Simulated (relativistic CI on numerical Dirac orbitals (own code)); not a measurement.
Radial Dirac CI calculation of Er⁴⁸⁺.

Command:

```sh
python run_levels.py task.json out
```

Input:

```
atom Er  Z=68  charge=48  electrons=20
nucleus A=166  rms_radius_fm=5.2516
hamiltonian dirac-coulomb  breit=off  qed=on  c_scale=1
orbitals kli  potential=per-configuration
slater_scale 1
correlation none
mixing on
grid step=0.0125 r_max=2.7
scf mixing=0.4 start=green max_iterations=30 tolerance=2e-08 node_fill=0.05
configurations
  [Ar] 3d2
  [Ne] 3s2 3p5 3d3
end
```

Output:

```
SCF 1: [Ar] 3d2
 iter      energy (Ha)   residual   last orbital (Ha)
    1    -10957.726049   5.52e+00   -210.60065
    2    -11002.023709   3.22e+00   -184.07198
    3    -11024.268234   9.25e-02   -151.25963
    4    -11024.295482   2.88e-02   -151.66098
    5    -11024.297378   5.25e-04   -151.30828
    6    -11024.297391   1.69e-04   -151.30574
    7    -11024.297396   1.32e-06   -151.30427
    8    -11024.297396   3.63e-07   -151.30425
    9    -11024.297396   2.04e-08   -151.30425
   10    -11024.297396   2.51e-10   -151.30425
SCF 2: [Ne] 3s2 3p5 3d3
 iter      energy (Ha)   residual   last orbital (Ha)
    1    -10942.755279   5.55e+00   -210.60065
    2    -10988.130817   3.24e+00   -183.84918
    3    -11010.861341   9.69e-02   -150.83309
    4    -11010.889584   4.74e-02   -151.32215
    5    -11010.895527   2.36e-04   -150.88765
    6    -11010.895532   1.19e-04   -150.88698
    7    -11010.895535   1.13e-06   -150.88591
    8    -11010.895535   1.91e-07   -150.88589
    9    -11010.895535   6.76e-09   -150.88589
orbital energies (Ha): 2s -465.7909  2p1/2 -450.0564  2p3/2 -415.9114  3s -177.1050  3p1/2 -170.8820  3p3/2 -162.5160  3d3/2 -153.2692  3d5/2 -151.3042
configuration averages (Ha): Dirac-Coulomb, Breit, QED
  3p6 3d2                     -11024.297396    0.000000    8.591816
  3p5 3d3                     -11010.895535    0.000000    8.578026
levels: no., configuration, term, J, E (cm-1), weight
   1 3p6 3d2                3F   2                0.0  0.75
   2 3p6 3d2                3P   0           167093.7  0.72
   3 3p6 3d2                3F   3           394107.0  1.00
   4 3p6 3d2                3P   2           474042.3  0.49
   5 3p6 3d2                1G   4           499969.0  0.65
   6 3p6 3d2                3P   1           504045.6  1.00
   7 3p6 3d2                3F   4           853499.4  0.65
   8 3p6 3d2                3P   2           909732.1  0.48
   9 3p6 3d2                1S   0          1089766.0  0.72
  10 3p5 3d3                3D*  2          1959721.6  0.26
  11 3p5 3d3                5D*  1          1988422.7  0.31
  12 3p5 3d3                5D*  0          2019351.1  0.57
  13 3p5 3d3                3F*  3          2043153.7  0.24
  14 3p5 3d3                5F*  3          2291400.7  0.38
lowest total energy -11018.199203 Ha
end: converged
```

Against the reference input this run has: iteration limit 30, Breit term off. The reference run ends at -11006.592168 Ha with Breit and QED terms.
